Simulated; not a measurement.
`CCC(CC(F)(F)C(C)(F)F)S(C)(=O)=O`, relaxed as a singlet with RKS r2SCAN-D4/def2-SVP, starting from the GFN2-xTB geometry. Force threshold 0.03 eV/Å.

Start:

Cartesian coordinates in Å:
```
C 0.420 -2.278 -2.047
C 0.397 -0.772 -2.287
C 0.313 0.031 -0.994
C -1.104 0.066 -0.446
C -1.281 0.245 1.055
F -2.595 0.029 1.356
F -1.044 1.525 1.452
C -0.430 -0.674 1.980
C -0.957 -0.763 3.396
F -0.343 -1.908 1.413
F 0.849 -0.197 1.984
S 0.839 1.759 -1.416
C 1.558 2.483 0.086
O -0.338 2.502 -1.782
O 1.894 1.677 -2.390
H 1.305 -2.560 -1.481
H -0.456 -2.611 -1.494
H 0.441 -2.801 -2.999
H -0.445 -0.500 -2.926
H 1.311 -0.474 -2.802
H 1.052 -0.334 -0.286
H -1.625 0.900 -0.929
H -1.625 -0.860 -0.699
H -0.259 -1.342 3.994
H -1.929 -1.249 3.392
H -1.051 0.240 3.806
H 0.762 2.811 0.739
H 2.178 1.733 0.559
H 2.161 3.324 -0.235
```

| step | energy (eV) | largest force component (eV/Å) | SCF passes |
| --- | --- | --- | --- |
| 1 | -34287.2712 | 2.231 | 22 |
| 2 | -34287.4250 | 1.081 | 21 |
| 3 | -34287.4640 | 0.220 | 21 |
| 4 | -34287.4726 | 0.307 | 21 |
| 5 | -34287.4804 | 0.127 | 22 |
| 6 | -34287.4832 | 0.073 | 22 |
| 7 | -34287.4850 | 0.063 | 21 |
| 8 | -34287.4859 | 0.062 | 21 |
| 9 | -34287.4865 | 0.031 | 22 |
| 10 | -34287.4868 | 0.033 | 22 |
| 11 | -34287.4872 | 0.070 | 21 |
| 12 | -34287.4875 | 0.155 | 21 |
| 13 | -34287.4879 | 0.118 | 23 |
| 14 | -34287.4884 | 0.013 | 23 |
| 15 | -34287.4887 | 0.013 | 20 |
| 16 (rejected) | -34287.4887 | 0.079 | 21 |
| 17 | -34287.4889 | 0.019 | 21 |

Force components are those of the run's own axes.

End:

```tsv
atom	x (Å)	y (Å)	z (Å)
C1	0.343	-2.261	-2.162
C2	0.432	-0.749	-2.340
C3	0.332	0.014	-1.012
C4	-1.086	-0.042	-0.446
C5	-1.318	0.208	1.027
F6	-2.619	-0.110	1.301
F7	-1.169	1.527	1.353
C8	-0.442	-0.597	2.011
C9	-0.928	-0.599	3.431
F10	-0.352	-1.872	1.530
F11	0.825	-0.068	1.957
S12	0.850	1.766	-1.349
C13	1.587	2.379	0.167
O14	-0.367	2.546	-1.626
O15	1.943	1.715	-2.335
H16	1.136	-2.629	-1.490
H17	-0.623	-2.587	-1.745
H18	0.464	-2.767	-3.132
H19	-0.359	-0.386	-3.020
H20	1.390	-0.484	-2.812
H21	1.085	-0.380	-0.310
H22	-1.721	0.678	-0.989
H23	-1.490	-1.049	-0.629
H24	-0.193	-1.131	4.049
H25	-1.901	-1.101	3.492
H26	-1.028	0.436	3.786
H27	0.851	2.377	0.976
H28	2.465	1.764	0.406
H29	1.894	3.404	-0.087
```

By distances, no bond broke or formed. The bond that changes most is S12–O15, from 1.44 to 1.47 Å (atoms count from 1).

The force fell under the threshold at step 14, but the optimiser went on. No frequencies were taken in this run, so the end may be a saddle point.

Hardware: 4 threads of Arm Neoverse V2 on a shared host. Wall time 3.2 min.
